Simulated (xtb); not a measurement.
C$_{2}$H$_{6}$Se, charge +2, singlet, geometry from GFN2-xTB of the parent state (a state made from the parent by changing its charge); GFN0-xTB in xtb 6.7.1.

Input for xtb:
```
$ xtb mol.xyz --gfn 0 --chrg 2 --uhf 0 --json

# file mol.xyz
9

C      1.42745564    -0.35252996     0.80410118
Se     0.01857231     0.17766848    -0.43947715
C     -1.49174355    -0.26246801     0.71714532
H      1.32047632    -1.40944573     1.03668694
H      2.38153568    -0.17314924     0.31701118
H      1.35160354     0.24752203     1.70786870
H     -1.46408325    -1.32353763     0.95374167
H     -2.40230747    -0.02556005     0.17451211
H     -1.43295603     0.33343014     1.62492343
```

Problem. What does xtb print? Leave out banner, timings and long lists.

Solution. 
```
   ID    Z sym.   atoms
    1    6 C      1, 3
    2   34 Se     2
    3    1 H      4-9

           -------------------------------------------------
          |                Calculation Setup                |
           -------------------------------------------------

           -------------------------------------------------
          |                 G F N 0 - x T B                 |
           -------------------------------------------------

          ...................................................
          :                      SETUP                      :
          :.................................................:
          :  # basis functions                  30          :
          :  # atomic orbitals                  29          :
          :  # shells                           19          :
          :  # electrons                        18          :
          :  electronic temp.          300.0000000     K    :
          :  accuracy                    1.0000000          :
          :  -> integral cutoff          0.2500000E+02      :
          :  -> integral neglect         0.1000000E-07      :
          ...................................................

         :::::::::::::::::::::::::::::::::::::::::::::::::::::
         ::                     SUMMARY                     ::
         :::::::::::::::::::::::::::::::::::::::::::::::::::::
         :: total energy              -7.053656195570 Eh    ::
         :: gradient norm              0.047112827222 Eh/a0 ::
         :: HOMO-LUMO gap              1.551351113593 eV    ::
         ::.................................................::
         :: H0 energy                -10.205254356618 Eh    ::
         :: repulsion energy           0.128069921313 Eh    ::
         :: electrostat energy         3.024686362046 Eh    ::
         :: -> Gsolv                   0.000000000000 Eh    ::
         ::    -> Gsasa                0.000000000000 Eh    ::
         ::    -> Gshift               0.000000000000 Eh    ::
         :: dispersion energy         -0.001158122310 Eh    ::
         :: short-range corr.          0.000000000000 Eh    ::
         :: add. restraining           0.000000000000 Eh    ::
         :: total charge               2.000000000000 e     ::
         :::::::::::::::::::::::::::::::::::::::::::::::::::::

           -------------------------------------------------
          |                Property Printout                |
           -------------------------------------------------

    * Orbital Energies and Occupations

         #    Occupation            Energy/Eh            Energy/eV
      -------------------------------------------------------------
         1        2.0000           -0.7683777             -20.9086
         2        2.0000           -0.6216935             -16.9171
         3        2.0000           -0.6186751             -16.8350
         4        2.0000           -0.5395264             -14.6813
         5        2.0000           -0.5379822             -14.6392
         6        2.0000           -0.5313479             -14.4587
         7        2.0000           -0.5277199             -14.3600
         8        2.0000           -0.4879124             -13.2768
         9        2.0000           -0.4693920             -12.7728 (HOMO)
        10                         -0.4123809             -11.2215 (LUMO)
        11                         -0.2435177              -6.6265
        12                         -0.1903150              -5.1787
        13                         -0.1416791              -3.8553
        14                         -0.1139959              -3.1020
        15                         -0.1070116              -2.9119
        16                         -0.0980688              -2.6686
        17                         -0.0862473              -2.3469
        18                         -0.0836303              -2.2757
        19                          0.0217903               0.5929
        20                          0.0385607               1.0493
       ...                                ...                  ...
        29                          0.4916580              13.3787
      -------------------------------------------------------------
                  HL-Gap            0.0570111 Eh            1.5514 eV
             Fermi-level            0.0000000 Eh            0.0000 eV

     #   Z          covCN         q      C6AA      α(0)
     1   6 C        3.742    -0.381    32.187     8.190
     2  34 Se       1.936     0.422   214.588    25.594
     3   6 C        3.742    -0.381    32.187     8.190
     4   1 H        0.925     0.371     0.532     1.140
     5   1 H        0.925     0.427     0.429     1.025
     6   1 H        0.925     0.371     0.532     1.140
     7   1 H        0.925     0.371     0.532     1.140
     8   1 H        0.925     0.427     0.429     1.025
     9   1 H        0.925     0.371     0.532     1.140

 Mol. C6AA /au·bohr⁶  :        907.138199
 Mol. C8AA /au·bohr⁸  :      39450.105879
 Mol. α(0) /au        :         48.585494

Wiberg/Mayer (AO) data.
largest (>0.10) Wiberg bond orders for each atom

 ---------------------------------------------------------------------------
     #   Z sym  total        # sym  WBO       # sym  WBO       # sym  WBO
 ---------------------------------------------------------------------------
     1   6 C    3.953 --     2 Se   1.042     5 H    0.981     4 H    0.953
                             6 H    0.953
     2  34 Se   2.183 --     3 C    1.042     1 C    1.042
     3   6 C    3.953 --     2 Se   1.042     8 H    0.981     7 H    0.953
                             9 H    0.953
     4   1 H    0.978 --     1 C    0.953
     5   1 H    0.982 --     1 C    0.981
     6   1 H    0.978 --     1 C    0.953
     7   1 H    0.978 --     3 C    0.953
     8   1 H    0.982 --     3 C    0.981
     9   1 H    0.978 --     3 C    0.953
 ---------------------------------------------------------------------------

Topologies differ in total number of bonds
Writing topology from bond orders to xtbtopo.mol

 dipole moment from electron density (au)
     X       Y       Z
   0.0124   0.1191  -0.2945  total (Debye):    0.808

           -------------------------------------------------
          | TOTAL ENERGY               -7.053656195570 Eh   |
          | GRADIENT NORM               0.047112827222 Eh/α |
          | HOMO-LUMO GAP               1.551351113593 eV   |
           -------------------------------------------------

normal termination of xtb
```
